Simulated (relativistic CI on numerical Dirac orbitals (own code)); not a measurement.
## Ne3+ to Og3+: a trend down a group

These numbers are calculated, not measured: Dirac-Coulomb-Breit CI, KLI orbitals optimised for each configuration, a model potential for QED, unscaled Slater integrals (own radial code, finite nucleus).

Each species is treated in one configuration, given outside its closed core. Radial values are for the open shell of highest l, unscaled and averaged over j; ζ includes the Breit term. Labels give the leading LS character, summed over repeated terms.

| Ion | Configuration | Its lowest level | LS weight (%) | g_J | g√(J(J+1)) | ζ (cm⁻¹) | ⟨r⟩ (bohr) | ⟨r²⟩ (bohr²) |
| --- | --- | --- | --- | --- | --- | --- | --- | --- |
| Ne3+ | 2p3 | 4S°_3/2 | 100 | 2.002 | 3.88 | 678.2 | 0.7519 | 0.7019 |
| Ar3+ | 3p3 | 4S°_3/2 | 100 | 2.001 | 3.88 | 1214 | 1.405 | 2.29 |
| Kr3+ | 4p3 | 4S°_3/2 | 98 | 1.991 | 3.86 | 4472 | 1.677 | 3.203 |
| Xe3+ | 5p3 | 4S°_3/2 | 91 | 1.930 | 3.74 | 8744 | 2.03 | 4.632 |
| Rn3+ | 6p3 | J = 3/2 (mixed) | 48 | 1.550 | 3.00 | 25790 | 2.173 | 5.291 |
| Og3+ | 7p3 | J = 3/2 (mixed) | 46 | 1.378 | 2.67 | 69120 | 2.328 | 6.103 |

ζ grows 102-fold down the group, which carries the coupling from LS towards jj.

Run times: 6 timed runs behind this needed 0.05 to 0.22 s of wall time each (median 0.09 s), on one thread (processor not recorded).
